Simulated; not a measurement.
Molecular dynamics of FH$_{6}$NOSi

Input:

```yaml
crystal:
  periodic: [false, false, false]
  atoms:
    - { symbol: Si, position_ang: [0.164561, -0.279057, 0.006356] }
    - { symbol: O, position_ang: [0.286592, 0.152743, 1.952022] }
    - { symbol: H, position_ang: [-0.451346, 0.471882, 2.447788] }
    - { symbol: H, position_ang: [1.124819, 0.797431, -0.253904] }
    - { symbol: H, position_ang: [-1.293556, -0.094846, 0.107899] }
    - { symbol: F, position_ang: [0.175731, -0.972094, -1.492862] }
    - { symbol: "N", position_ang: [0.841294, -1.769655, 0.891704] }
    - { symbol: H, position_ang: [0.326517, -2.62069, 0.734281] }
    - { symbol: H, position_ang: [1.815158, -1.958889, 0.715479] }
    - { symbol: H, position_ang: [0.598026, -1.034324, 1.857238] }
basis:
  gaussian: { orbitals: def2-SVP }
hamiltonian:
  xc: hf
md:
  timestep: 0.5
  n_steps: 200
  ensemble: nve
  temperature: 100.0
  initial_velocities: maxwell_boltzmann
  seed: 6502
```

Launched with:

```bash
$ dft run input.yaml --threads 1 --pin off --max-ram 2048MiB --backend cpu --events-out ev --progress --plain --runs-dir out
```

It starts at the highest image of a converged band, a first-order saddle point between two minima.

Output, in part (one step line in 4, the closing report, with atoms numbered from 0):

```
md step     0: t =     0.00 fs  T =   100.0 K  F+E_penalty+E_count = -14175.56496957 eV  E_kin = 0.103408 eV  conserved = -14175.46156157 eV  (33 SCF iters)
md step     4: t =     2.00 fs  T =    64.7 K  F+E_penalty+E_count = -14175.52767402 eV  E_kin = 0.066944 eV  conserved = -14175.46072982 eV  (25 SCF iters)
md step     8: t =     4.00 fs  T =    64.6 K  F+E_penalty+E_count = -14175.52803645 eV  E_kin = 0.066851 eV  conserved = -14175.46118541 eV  (27 SCF iters)
md step    12: t =     6.00 fs  T =    68.5 K  F+E_penalty+E_count = -14175.53141276 eV  E_kin = 0.070799 eV  conserved = -14175.46061353 eV  (33 SCF iters)
md step    16: t =     8.00 fs  T =   141.3 K  F+E_penalty+E_count = -14175.60713384 eV  E_kin = 0.146072 eV  conserved = -14175.46106148 eV  (33 SCF iters)
md step    20: t =    10.00 fs  T =   240.2 K  F+E_penalty+E_count = -14175.70966603 eV  E_kin = 0.248397 eV  conserved = -14175.46126948 eV  (33 SCF iters)
md step    24: t =    12.00 fs  T =   311.3 K  F+E_penalty+E_count = -14175.78331362 eV  E_kin = 0.321895 eV  conserved = -14175.46141891 eV  (32 SCF iters)
md step    28: t =    14.00 fs  T =   420.3 K  F+E_penalty+E_count = -14175.89680126 eV  E_kin = 0.434585 eV  conserved = -14175.46221598 eV  (32 SCF iters)
md step    32: t =    16.00 fs  T =   433.5 K  F+E_penalty+E_count = -14175.90989268 eV  E_kin = 0.448315 eV  conserved = -14175.46157759 eV  (32 SCF iters)
md step    36: t =    18.00 fs  T =   445.4 K  F+E_penalty+E_count = -14175.92110438 eV  E_kin = 0.460554 eV  conserved = -14175.46055008 eV  (33 SCF iters)
md step    40: t =    20.00 fs  T =   585.4 K  F+E_penalty+E_count = -14176.06870611 eV  E_kin = 0.605399 eV  conserved = -14175.46330676 eV  (32 SCF iters)
md step    44: t =    22.00 fs  T =   615.7 K  F+E_penalty+E_count = -14176.09755637 eV  E_kin = 0.636634 eV  conserved = -14175.46092254 eV  (33 SCF iters)
md step    48: t =    24.00 fs  T =   711.4 K  F+E_penalty+E_count = -14176.19788110 eV  E_kin = 0.735659 eV  conserved = -14175.46222260 eV  (32 SCF iters)
md step    52: t =    26.00 fs  T =   716.0 K  F+E_penalty+E_count = -14176.20087208 eV  E_kin = 0.740374 eV  conserved = -14175.46049794 eV  (25 SCF iters)
md step    56: t =    28.00 fs  T =   845.4 K  F+E_penalty+E_count = -14176.33790688 eV  E_kin = 0.874175 eV  conserved = -14175.46373204 eV  (32 SCF iters)
md step    60: t =    30.00 fs  T =   814.9 K  F+E_penalty+E_count = -14176.30315593 eV  E_kin = 0.842659 eV  conserved = -14175.46049701 eV  (25 SCF iters)
md step    64: t =    32.00 fs  T =   902.2 K  F+E_penalty+E_count = -14176.39561154 eV  E_kin = 0.932969 eV  conserved = -14175.46264294 eV  (31 SCF iters)
md step    68: t =    34.00 fs  T =   853.9 K  F+E_penalty+E_count = -14176.34329482 eV  E_kin = 0.882977 eV  conserved = -14175.46031819 eV  (25 SCF iters)
md step    72: t =    36.00 fs  T =   953.2 K  F+E_penalty+E_count = -14176.44944307 eV  E_kin = 0.985675 eV  conserved = -14175.46376814 eV  (31 SCF iters)
md step    76: t =    38.00 fs  T =   897.4 K  F+E_penalty+E_count = -14176.38789389 eV  E_kin = 0.927998 eV  conserved = -14175.45989541 eV  (25 SCF iters)
md step    80: t =    40.00 fs  T =  1043.6 K  F+E_penalty+E_count = -14176.54212271 eV  E_kin = 1.079149 eV  conserved = -14175.46297345 eV  (31 SCF iters)
md step    84: t =    42.00 fs  T =  1032.1 K  F+E_penalty+E_count = -14176.52750002 eV  E_kin = 1.067318 eV  conserved = -14175.46018155 eV  (34 SCF iters)
md step    88: t =    44.00 fs  T =  1174.4 K  F+E_penalty+E_count = -14176.67847588 eV  E_kin = 1.214390 eV  conserved = -14175.46408544 eV  (35 SCF iters)
md step    92: t =    46.00 fs  T =  1093.0 K  F+E_penalty+E_count = -14176.59011129 eV  E_kin = 1.130266 eV  conserved = -14175.45984534 eV  (32 SCF iters)
md step    96: t =    48.00 fs  T =  1187.3 K  F+E_penalty+E_count = -14176.69090426 eV  E_kin = 1.227734 eV  conserved = -14175.46317020 eV  (33 SCF iters)
md step   100: t =    50.00 fs  T =  1100.2 K  F+E_penalty+E_count = -14176.59774231 eV  E_kin = 1.137677 eV  conserved = -14175.46006526 eV  (26 SCF iters)
md step   104: t =    52.00 fs  T =  1190.4 K  F+E_penalty+E_count = -14176.69477988 eV  E_kin = 1.231011 eV  conserved = -14175.46376844 eV  (33 SCF iters)
md step   108: t =    54.00 fs  T =  1098.5 K  F+E_penalty+E_count = -14176.59596717 eV  E_kin = 1.135953 eV  conserved = -14175.46001453 eV  (33 SCF iters)
md step   112: t =    56.00 fs  T =  1169.9 K  F+E_penalty+E_count = -14176.67282401 eV  E_kin = 1.209816 eV  conserved = -14175.46300780 eV  (34 SCF iters)
md step   116: t =    58.00 fs  T =  1097.3 K  F+E_penalty+E_count = -14176.59474841 eV  E_kin = 1.134727 eV  conserved = -14175.46002171 eV  (25 SCF iters)
md step   120: t =    60.00 fs  T =  1221.4 K  F+E_penalty+E_count = -14176.72659784 eV  E_kin = 1.263031 eV  conserved = -14175.46356654 eV  (33 SCF iters)
md step   124: t =    62.00 fs  T =  1170.8 K  F+E_penalty+E_count = -14176.67111425 eV  E_kin = 1.210749 eV  conserved = -14175.46036542 eV  (33 SCF iters)
md step   128: t =    64.00 fs  T =  1213.4 K  F+E_penalty+E_count = -14176.71773599 eV  E_kin = 1.254711 eV  conserved = -14175.46302482 eV  (33 SCF iters)
md step   132: t =    66.00 fs  T =  1098.1 K  F+E_penalty+E_count = -14176.59573409 eV  E_kin = 1.135472 eV  conserved = -14175.46026175 eV  (28 SCF iters)
md step   136: t =    68.00 fs  T =  1144.0 K  F+E_penalty+E_count = -14176.64626275 eV  E_kin = 1.182977 eV  conserved = -14175.46328603 eV  (34 SCF iters)
md step   140: t =    70.00 fs  T =  1050.0 K  F+E_penalty+E_count = -14176.54627343 eV  E_kin = 1.085782 eV  conserved = -14175.46049105 eV  (34 SCF iters)
md step   144: t =    72.00 fs  T =  1062.2 K  F+E_penalty+E_count = -14176.56129686 eV  E_kin = 1.098448 eV  conserved = -14175.46284900 eV  (34 SCF iters)
md step   148: t =    74.00 fs  T =   957.3 K  F+E_penalty+E_count = -14176.45025431 eV  E_kin = 0.989947 eV  conserved = -14175.46030691 eV  (26 SCF iters)
md step   152: t =    76.00 fs  T =  1018.2 K  F+E_penalty+E_count = -14176.51595484 eV  E_kin = 1.052860 eV  conserved = -14175.46309520 eV  (34 SCF iters)
md step   156: t =    78.00 fs  T =   963.0 K  F+E_penalty+E_count = -14176.45624112 eV  E_kin = 0.995809 eV  conserved = -14175.46043250 eV  (34 SCF iters)
md step   160: t =    80.00 fs  T =  1029.2 K  F+E_penalty+E_count = -14176.52733313 eV  E_kin = 1.064327 eV  conserved = -14175.46300640 eV  (34 SCF iters)
md step   164: t =    82.00 fs  T =   958.8 K  F+E_penalty+E_count = -14176.45205040 eV  E_kin = 0.991522 eV  conserved = -14175.46052807 eV  (35 SCF iters)
md step   168: t =    84.00 fs  T =  1007.6 K  F+E_penalty+E_count = -14176.50509229 eV  E_kin = 1.041923 eV  conserved = -14175.46316917 eV  (34 SCF iters)
md step   172: t =    86.00 fs  T =   919.3 K  F+E_penalty+E_count = -14176.41088865 eV  E_kin = 0.950601 eV  conserved = -14175.46028804 eV  (34 SCF iters)
md step   176: t =    88.00 fs  T =   985.6 K  F+E_penalty+E_count = -14176.48225700 eV  E_kin = 1.019144 eV  conserved = -14175.46311284 eV  (33 SCF iters)
md step   180: t =    90.00 fs  T =   920.1 K  F+E_penalty+E_count = -14176.41197006 eV  E_kin = 0.951506 eV  conserved = -14175.46046366 eV  (33 SCF iters)
md step   184: t =    92.00 fs  T =   981.1 K  F+E_penalty+E_count = -14176.47759009 eV  E_kin = 1.014496 eV  conserved = -14175.46309424 eV  (33 SCF iters)
md step   188: t =    94.00 fs  T =   909.6 K  F+E_penalty+E_count = -14176.40076011 eV  E_kin = 0.940597 eV  conserved = -14175.46016319 eV  (33 SCF iters)
md step   192: t =    96.00 fs  T =  1013.7 K  F+E_penalty+E_count = -14176.51150097 eV  E_kin = 1.048241 eV  conserved = -14175.46326004 eV  (32 SCF iters)
md step   196: t =    98.00 fs  T =   981.4 K  F+E_penalty+E_count = -14176.47516275 eV  E_kin = 1.014834 eV  conserved = -14175.46032895 eV  (34 SCF iters)
md step   200: t =   100.00 fs  T =  1086.7 K  F+E_penalty+E_count = -14176.58694208 eV  E_kin = 1.123748 eV  conserved = -14175.46319405 eV  (35 SCF iters)
Total energy: -14176.58694208 eV, -520.9799608859 hartree
Atom 0 at     0.342004    -0.890970    -0.387299 Å, force     0.236414     0.472187    -0.684785 eV/Å
Atom 1 at    -0.011927     1.464987     3.579520 Å, force    -1.513839    -0.374660     0.465176 eV/Å
Atom 2 at    -0.776168     0.953322     3.889266 Å, force     1.157239     0.729343    -0.462002 eV/Å
Atom 3 at     1.327297     0.192729    -0.179421 Å, force    -0.045625    -0.227256     0.226501 eV/Å
Atom 4 at    -0.984936    -0.629205     0.111010 Å, force    -0.510556     0.028463     0.545648 eV/Å
Atom 5 at     0.042377    -0.770750    -1.996108 Å, force     0.471846    -0.688744     0.551134 eV/Å
Atom 6 at     0.968049    -2.323810     0.325848 Å, force    -0.699757    -0.074520    -0.539728 eV/Å
Atom 7 at     0.467328    -3.203474     0.371599 Å, force     0.181057     0.556414    -0.027409 eV/Å
Atom 8 at     1.948984    -2.469082     0.407886 Å, force     0.361101    -0.045554    -0.053501 eV/Å
Atom 9 at     0.683330     0.843079     3.492840 Å, force     0.362121    -0.375673    -0.021033 eV/Å
Dipole moment:     0.186867    -0.781563     0.445571 e Å
```

The run went to its last step. The conserved energy stayed within 0.26 meV per atom of its start (net change -0.16 meV per atom), so the integration is sound. The kinetic energy rose, since the run started high on the potential surface and went downhill. It ends in pieces (FH4NSi + H2O), so much of that is their flight and rotation, not heat. A run of 0.1 ps of so small a system gives no equilibrium averages. The orbitals stay closed-shell, which can raise the energy where a bond breaks towards radicals; this wasn't checked here.

Between its relaxed ends the band would form Si1–N7, O2–H10 and break Si1–O2, N7–H10. These pairs go: Si1–N7 1.86 → 1.72 Å, O2–H10 1.23 → 0.94 Å, Si1–O2 2.00 → 4.63 Å, N7–H10 1.24 → 4.49 Å. In the last frame they stand as after the step (other bonds may differ from the relaxed reactants and products). It ends as FH4NSi + H2O. Pairs count as bonded within 1.25 times the sum of covalent radii (0.12 Å more for H–H).

Last frame:

```xyz
10
Properties=species:S:1:pos:R:3
Si 0.342 -0.891 -0.387
O -0.012 1.465 3.579
H -0.776 0.953 3.889
H 1.327 0.193 -0.179
H -0.985 -0.629 0.111
F 0.042 -0.771 -1.996
N 0.968 -2.324 0.326
H 0.467 -3.204 0.372
H 1.949 -2.469 0.408
H 0.683 0.843 3.493
```

The run took 3.9 min on 1 thread of Arm Neoverse V2 (shared host), peak memory 0.15 GiB.
